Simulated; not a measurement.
Isolated molecules relaxed with PBE0-D4/def2-TZVP; ΔE leaves out vibrations. CCSD(T)/CBS is the MP2 limit (def2-TZVPP, def2-QZVPP) plus CCSD(T) − MP2 in def2-TZVPP, frozen cores. This one scheme is used for every species. Functionals use def2-TZVPP. B3LYP here is the variant with VWN-RPA as its local correlation; programs differ in this. Scalar relativity is left out up to krypton. One conformer a species, not always the lowest.

Reaction (formal exchange of groups at a Zn–B bond): `C[BH][ZnH]` + `C[SiH2]O` → `O[SiH2][CH2][ZnH]` + `BC`

```csv
level,ΔE (eV)
r2SCAN-D4,-0.38
B3LYP-D4,-0.33
B2PLYP,-0.36
PBE0,-0.31
B3LYP,-0.28
MP2/def2-TZVPP,-0.47
CCSD/def2-TZVPP,-0.39
MP2/CBS(def2),-0.46
```

Problem. What does CCSD(T)/CBS give? (Best estimate.)

Solution. The calculation gave: -0.40 eV. The listed levels differ from it by 0.02, 0.07, 0.04, 0.09, 0.12, -0.07, 0.01, -0.06 eV.

Largest T1 diagnostic among the species: 0.014.

In def2-TZVPP, CCSD(T) changes the Hartree–Fock value by −0.04 eV (the triples alone add −0.01 eV) and MP2 changes it by −0.11 eV. The D4 term adds −0.05 eV with B3LYP and −0.03 eV with PBE0; it sums over pairs of atoms, weighted by their polarisabilities, and B3LYP, whose exchange is more repulsive, gets the larger term. From PBE to PBE0 (25 % exact exchange), in def2-TZVPP and without D4, ΔE moves by −0.05 eV.

CCSD(T)/CBS has its own doubt, a few kJ/mol, so smaller differences from it don't rank the levels.

Wall-clock times of runs on species here (7 to 10 atoms): PBE0-D4/def2-TZVPP single point (4 runs), 1.3 to 3.8 s each on 2 to 4 threads; r2SCAN-D4/def2-TZVPP single point (4 runs), 1.9 to 7.5 s each on 2 to 4 threads; PBE0-D4/def2-TZVP relaxation (4 runs), 12 to 37 s each on 2 to 4 threads; PBE0-D4/def2-TZVP vibrational analysis (3 runs), 38 s to 2.1 min each on 2 threads. The processor was Arm Neoverse V1 (where recorded). Some hosts were shared, and the program was a development build.
